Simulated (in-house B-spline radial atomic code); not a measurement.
Ionisation energies along the 50-electron series, configuration [Kr] 4d10 4f4, as differences of self-consistent energies. NIST's values go from ground level to ground level; the uncertainty of those that are theory runs from under 0.1 % in few-electron ions to several per cent in heavy many-electron ones. Computed with a radial B-spline atomic code at the basis-set limit: non-relativistic Hartree-Fock, average of the configuration, point nuclei.

This level leaves out relativity, spin-orbit splitting included, which matters for heavy ions.

```json
{"ion": "Tl31+", "configuration after": "[Kr] 4d10 4f3", "ionisation energy (eV)": "1163.4", "IE/(q+1)² (eV)": "1.1361", "-ε less Coulomb ΔSCF (eV)": "2.638", "tabulated value (eV)": "1170", "tabulated kind": "tabulated theory", "computed minus tabulated (eV)": "-7"}
{"ion": "Pb32+", "configuration after": "[Kr] 4d10 4f3", "ionisation energy (eV)": "1231.2", "IE/(q+1)² (eV)": "1.1305", "-ε less Coulomb ΔSCF (eV)": "2.6534", "tabulated value (eV)": "1240", "tabulated kind": "tabulated theory", "computed minus tabulated (eV)": "-9"}
{"ion": "Bi33+", "configuration after": "[Kr] 4d10 4f3", "ionisation energy (eV)": "1300.7", "IE/(q+1)² (eV)": "1.1251", "-ε less Coulomb ΔSCF (eV)": "2.668", "tabulated value (eV)": "1310", "tabulated kind": "tabulated theory", "computed minus tabulated (eV)": "-9"}
{"ion": "Po34+", "configuration after": "[Kr] 4d10 4f3", "ionisation energy (eV)": "1371.9", "IE/(q+1)² (eV)": "1.1199", "-ε less Coulomb ΔSCF (eV)": "2.682", "tabulated value (eV)": "1380", "tabulated kind": "tabulated theory", "computed minus tabulated (eV)": "-8"}
{"ion": "At35+", "configuration after": "[Kr] 4d10 4f3", "ionisation energy (eV)": "1444.9", "IE/(q+1)² (eV)": "1.1149", "-ε less Coulomb ΔSCF (eV)": "2.6953", "tabulated value (eV)": "1450", "tabulated kind": "tabulated theory", "computed minus tabulated (eV)": "-5"}
{"ion": "Rn36+", "configuration after": "[Kr] 4d10 4f3", "ionisation energy (eV)": "1519.7", "IE/(q+1)² (eV)": "1.11", "-ε less Coulomb ΔSCF (eV)": "2.7081", "tabulated value (eV)": "1520", "tabulated kind": "tabulated theory", "computed minus tabulated (eV)": "0"}
{"ion": "Fr37+", "configuration after": "[Kr] 4d10 4f3", "ionisation energy (eV)": "1596.1", "IE/(q+1)² (eV)": "1.1053", "-ε less Coulomb ΔSCF (eV)": "2.7204", "tabulated value (eV)": "1600", "tabulated kind": "tabulated theory", "computed minus tabulated (eV)": "-4"}
{"ion": "Ra38+", "configuration after": "[Kr] 4d10 4f3", "ionisation energy (eV)": "1674.3", "IE/(q+1)² (eV)": "1.1008", "-ε less Coulomb ΔSCF (eV)": "2.7322", "tabulated value (eV)": "1680", "tabulated kind": "tabulated theory", "computed minus tabulated (eV)": "-6"}
{"ion": "Ac39+", "configuration after": "[Kr] 4d10 4f3", "ionisation energy (eV)": "1754.2", "IE/(q+1)² (eV)": "1.0964", "-ε less Coulomb ΔSCF (eV)": "2.7435", "tabulated value (eV)": "1750", "tabulated kind": "tabulated theory", "computed minus tabulated (eV)": "4"}
{"ion": "Th40+", "configuration after": "[Kr] 4d10 4f3", "ionisation energy (eV)": "1835.9", "IE/(q+1)² (eV)": "1.0922", "-ε less Coulomb ΔSCF (eV)": "2.7543", "tabulated value (eV)": "1830", "tabulated kind": "tabulated theory", "computed minus tabulated (eV)": "6"}
{"ion": "Pa41+", "configuration after": "[Kr] 4d10 4f3", "ionisation energy (eV)": "1919.3", "IE/(q+1)² (eV)": "1.088", "-ε less Coulomb ΔSCF (eV)": "2.7648", "tabulated value (eV)": "1910", "tabulated kind": "tabulated theory", "computed minus tabulated (eV)": "9"}
{"ion": "U42+", "configuration after": "[Kr] 4d10 4f3", "ionisation energy (eV)": "2004.4", "IE/(q+1)² (eV)": "1.0841", "-ε less Coulomb ΔSCF (eV)": "2.7748", "tabulated value (eV)": "1990", "tabulated kind": "tabulated theory", "computed minus tabulated (eV)": "14"}
{"ion": "Np43+", "configuration after": "[Kr] 4d10 4f3", "ionisation energy (eV)": "2091.3", "IE/(q+1)² (eV)": "1.0802", "-ε less Coulomb ΔSCF (eV)": "2.7845", "tabulated value (eV)": "2070", "tabulated kind": "tabulated theory", "computed minus tabulated (eV)": "21"}
{"ion": "Pu44+", "configuration after": "[Kr] 4d10 4f3", "ionisation energy (eV)": "2179.8", "IE/(q+1)² (eV)": "1.0765", "-ε less Coulomb ΔSCF (eV)": "2.7939", "tabulated value (eV)": "2150", "tabulated kind": "tabulated theory", "computed minus tabulated (eV)": "30"}
{"ion": "Am45+", "configuration after": "[Kr] 4d10 4f3", "ionisation energy (eV)": "2270.1", "IE/(q+1)² (eV)": "1.0728", "-ε less Coulomb ΔSCF (eV)": "2.8029", "tabulated value (eV)": "2240", "tabulated kind": "tabulated theory", "computed minus tabulated (eV)": "30"}
{"ion": "Cm46+", "configuration after": "[Kr] 4d10 4f3", "ionisation energy (eV)": "2362.1", "IE/(q+1)² (eV)": "1.0693", "-ε less Coulomb ΔSCF (eV)": "2.8117", "tabulated value (eV)": "2320", "tabulated kind": "tabulated theory", "computed minus tabulated (eV)": "42"}
{"ion": "Bk47+", "configuration after": "[Kr] 4d10 4f3", "ionisation energy (eV)": "2455.8", "IE/(q+1)² (eV)": "1.0659", "-ε less Coulomb ΔSCF (eV)": "2.8201", "tabulated value (eV)": "2410", "tabulated kind": "tabulated theory", "computed minus tabulated (eV)": "46"}
{"ion": "Cf48+", "configuration after": "[Kr] 4d10 4f3", "ionisation energy (eV)": "2551.3", "IE/(q+1)² (eV)": "1.0626", "-ε less Coulomb ΔSCF (eV)": "2.8283", "tabulated value (eV)": "2490", "tabulated kind": "tabulated theory", "computed minus tabulated (eV)": "61"}
{"ion": "Es49+", "configuration after": "[Kr] 4d10 4f3", "ionisation energy (eV)": "2648.5", "IE/(q+1)² (eV)": "1.0594", "-ε less Coulomb ΔSCF (eV)": "2.8362", "tabulated value (eV)": "2580", "tabulated kind": "tabulated theory", "computed minus tabulated (eV)": "68"}
{"ion": "Fm50+", "configuration after": "[Kr] 4d10 4f3", "ionisation energy (eV)": "2747.4", "IE/(q+1)² (eV)": "1.0563", "-ε less Coulomb ΔSCF (eV)": "2.8438", "tabulated value (eV)": "2680", "tabulated kind": "tabulated theory", "computed minus tabulated (eV)": "67"}
{"ion": "Md51+", "configuration after": "[Kr] 4d10 4f3", "ionisation energy (eV)": "2848.0", "IE/(q+1)² (eV)": "1.0532", "-ε less Coulomb ΔSCF (eV)": "2.8512", "tabulated value (eV)": "2760", "tabulated kind": "tabulated theory", "computed minus tabulated (eV)": "88"}
{"ion": "No52+", "configuration after": "[Kr] 4d10 4f3", "ionisation energy (eV)": "2950.3", "IE/(q+1)² (eV)": "1.0503", "-ε less Coulomb ΔSCF (eV)": "2.8584", "tabulated value (eV)": "2860", "tabulated kind": "tabulated theory", "computed minus tabulated (eV)": "90"}
{"ion": "Lr53+", "configuration after": "[Kr] 4d10 4f3", "ionisation energy (eV)": "3054.3", "IE/(q+1)² (eV)": "1.0474", "-ε less Coulomb ΔSCF (eV)": "2.8654", "tabulated value (eV)": "2960", "tabulated kind": "tabulated theory", "computed minus tabulated (eV)": "94"}
```

Time and hardware: 46 timed runs behind this needed 0.05 to 0.24 s of wall time each (median 0.08 s), on one thread (processor not recorded).
